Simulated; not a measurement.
Ra8+, 80 electrons, occupied as [Hg] (the NIST ground configuration). Method: scalar-relativistic Kohn-Sham, PBE, spin-polarised, spherical densities, finite nucleus; Fermi nuclear charge, rms radius 5.7211 fm; computed with a radial shooting solver on a logarithmic mesh with Libxc functionals.

Normalised radial functions P(r) = r R(r), r in bohr:

```
   r/bohr * 5s, o 5p (the largest magnitude, 1.42, reaches the edge; | marks zero, & curves that meet)
 0.002114                             o   *
  0.00282                             o   *
 0.003761                             |o   *
 0.005056                             |o   *
 0.006744                             | o  *
 0.009067                             | o *
  0.01209                             |  *o
  0.01613                             *    o
  0.02169                          *  |     o
  0.02892                       *     |      o
  0.03889                     *       |      o
  0.05186                       *     |   o
  0.06917                           o *
    0.093                     o       |       *
    0.124                   o         |          *
   0.1654                         o   |  *
   0.2224                  *          |       o
   0.2967              *              |             o
   0.3989                            *|    o
    0.532                o            |                   *
   0.7096    o                        |                          *
    0.954        o                    |                 *
    1.272                  o          |      *
    1.697                          o  | *
    2.282                             &
    3.043                             &
    4.091                             &
    5.457                             &
```

5s: eigenvalue -337.68 eV, 4 radial nodes at r = 0.0167, 0.0680, 0.176, 0.402 bohr, <r> = 0.730 bohr, 90 % of the charge inside 1.03 bohr. 5p: eigenvalue -254.72 eV, 3 radial nodes at r = 0.0633, 0.181, 0.434 bohr, <r> = 0.821 bohr, 90 % of the charge inside 1.17 bohr.

The calculation behind this took 0.31 s of wall time on one thread (processor not recorded).
